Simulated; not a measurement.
Reaction: BeCl2 (SMILES [Cl][Be][Cl]) → BeCl2+ (parent SMILES [Be]([Cl])[Cl], doublet) + e-
Each species at its own B3LYP-D3(BJ)/def2-TZVP minimum.

Total energies in hartree. UHF or UKS for unpaired electrons; spin-orbit terms are left out. Correlated methods leave the cores frozen. No relativity. The UHF reference of BeCl2+ (parent SMILES [Cl][Be][Cl], doublet) is spin-contaminated (<S^2> up to 0.08 over the pure value in the sets run). The determinant of BeCl2+ (parent SMILES [Cl][Be][Cl], doublet) is a saddle point of the SCF energy; a lower one exists, which strains HF and MP2. The spin of BeCl2+ (parent SMILES [Cl][Be][Cl], doublet) was assumed, and the state is the lowest found for it in CCSD(T), though not in HF.

```tsv
species	HF/def2-TZVPP	CCSD(T)/def2-TZVPP	HF/def2-QZVPP	CCSD(T)/def2-QZVPP	CCSDT(Q)/def2-TZVPP
1: BeCl2 (SMILES [Cl][Be][Cl])	-933.81743	-934.27819	-933.84869	-934.35789	-934.27995
2: BeCl2+ (parent SMILES [Cl][Be][Cl], doublet)	-933.38200	-933.82941	-933.41259	-933.90219	-933.83266
```

Problem. Work out the adiabatic ionisation energy (electronic) in eV: take Hartree-Fock from def2-QZVPP, extrapolate the CCSD(T) correlation energy as X^-3 (X = 3, 4), and add CCSDT(Q) - CCSD(T) in def2-TZVPP. 1 hartree = 27.211 eV.

Solution. 
Species 1: correlation (64·(-0.50920) - 27·(-0.46076))/37 = -0.54455; step -0.00176; E1 = -933.84869 + (-0.54455) + (-0.00176) = -934.39500
Species 2: correlation (64·(-0.48960) - 27·(-0.44741))/37 = -0.52039; step -0.00325; E2 = -933.41259 + (-0.52039) + (-0.00325) = -933.93623
-1·E1 +1·E2 = 0.45877 hartree = 12.48 eV.
